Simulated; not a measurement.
Reactions of CH5O3Sc (`C[O][Sc]([OH])[OH]`).

Gas-phase electronic energies from the program, PBE0-D4/def2-TZVP geometries. CCSD(T)/CBS is the MP2 limit (def2-TZVPP, def2-QZVPP) plus CCSD(T) − MP2 in def2-TZVPP, frozen cores. This one scheme is used for every species. DFT in def2-TZVPP. Elements past krypton have def2 core potentials. For Sc, Se, Sn outer-core shells are correlated without core-valence functions, which leaves a few kJ/mol of doubt a bond. Scalar relativity is left out up to krypton. One conformer a species, not always the lowest.

```csv
reaction,ωB97M-V (kJ/mol),CCSD/CBS(def2) (kJ/mol)
`C[O][Sc]([OH])[OH]` + `[Cl][Al]1[CH2]C[O]1` → `[OH][Sc]([OH])[Cl]` + `C[O][Al]1[CH2]C[O]1`,-20,-17
`C[O][Sc]([OH])[OH]` + `[Cl][SnH2][SeH]` → `C[Se][SnH2][Cl]` + `[OH][Sc]([OH])[OH]`,-44,-45
`C[O][Sc]([OH])[OH]` + CH₃SH → `CSC` + `[OH][Sc]([OH])[OH]`,-48,-47
`C[O][Sc]([OH])[OH]` + `[OH][Al]([OH])[O][SiH3]` → `[OH][Sc]([OH])[O][SiH3]` + `C[O][Al]([OH])[OH]`,4,4
```

Question: Give the CCSD(T)/CBS values in the same order. (Estimate.)

Answer: Computed: -15, -46, -48, 4 kJ/mol.

Largest T1 diagnostic: 0.016, for `[OH][Sc]([OH])[OH]`.

Wall-clock times of runs on species here (6 to 13 atoms): PBE0-D4/def2-TZVPP single point (12 runs), 0.35 to 5.5 s each; PBE0-D4/def2-TZVP vibrational analysis (9 runs), 7.5 s to 2.9 min each. They ran on 2 to 4 threads of various AMD EPYC, Arm Neoverse and Intel Xeon processors (where recorded). Some hosts were shared, and the program was a development build.
